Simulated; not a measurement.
Bk3+, 94 electrons, occupied as [Rn] 5f8. Calculated with a radial shooting solver on a logarithmic mesh with Libxc functionals: Dirac Kohn-Sham, LDA (Slater exchange, Perdew-Wang correlation), spin-unpolarised, spherical densities, finite nucleus; open shells fill j = l - 1/2 first; Fermi nuclear charge, rms radius 5.82 fm (estimated from 0.836 A^(1/3) + 0.57 fm).

Normalised radial functions P(r) = r R(r) (large component), r in bohr:

| r | 5d3/2 | 6s1/2 | 5f5/2 |
|---|---|---|---|
| 0.001935 | 0.0004 | 0.1146 | 0.0000 |
| 0.003005 | 0.0011 | 0.1349 | 0.0000 |
| 0.004666 | 0.0031 | 0.1434 | 0.0000 |
| 0.007245 | 0.0086 | 0.1235 | 0.0001 |
| 0.01125 | 0.0237 | 0.0549 | 0.0003 |
| 0.01747 | 0.0631 | -0.0677 | 0.0015 |
| 0.02712 | 0.1549 | -0.1920 | 0.0065 |
| 0.04211 | 0.3250 | -0.1751 | 0.0253 |
| 0.06591 | 0.5160 | 0.0925 | 0.0874 |
| 0.1023 | 0.4337 | 0.2963 | 0.2348 |
| 0.1589 | -0.2020 | -0.0774 | 0.4496 |
| 0.2467 | -0.7587 | -0.3945 | 0.4891 |
| 0.3831 | -0.0160 | 0.3154 | 0.0270 |
| 0.5948 | 1.2046 | 0.4120 | -0.7134 |
| 0.9236 | 1.0734 | -0.7558 | -1.0005 |
| 1.434 | 0.3236 | -0.9580 | -0.7081 |
| 2.227 | 0.0319 | -0.3247 | -0.3065 |
| 3.457 | 0.0007 | -0.0310 | -0.0730 |
| 5.368 | 0.0000 | -0.0005 | -0.0066 |

5d3/2: eigenvalue -156.71 eV, 2 radial nodes at r = 0.142, 0.385 bohr, <r> = 0.773 bohr, 90 % of the charge inside 1.12 bohr. 6s1/2: eigenvalue -81.966 eV, 5 radial nodes at r = 0.0140, 0.0582, 0.150, 0.328, 0.703 bohr, <r> = 1.32 bohr, 90 % of the charge inside 1.87 bohr. 5f5/2: eigenvalue -32.401 eV, 1 radial node at r = 0.390 bohr, <r> = 1.15 bohr, 90 % of the charge inside 1.83 bohr.

The run behind this took 0.26 s of wall time on one thread (processor not recorded).
